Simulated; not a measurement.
Harmonic frequencies (cm⁻¹) at PBE0-D4/def2-TZVP from the program: 143, 148, 176, 256, 271, 281, 319, 359, 522, 709, 749, 794, 872, 880, 952, 1288, 1444, 1448, 1577, 3058, 3140, 3157, 3614, 3710.

Each molecule was computed in one conformer, which needn't be the lowest.

(1) Which molecule is it?
A. `C=C[Si](F)(F)Cl`
B. `CO[Si](F)(F)S`
C. `FCN[SiH2]Cl`
D. `C[Si](N)(F)Cl`

Results:

(1) D.

Wall times of runs on species here: PBE0-D4/def2-TZVP vibrational analysis (4 runs), 76 s to 4.9 min each. They ran on 4 threads of Arm Neoverse N1 (where recorded). Some shared hosts; development build.
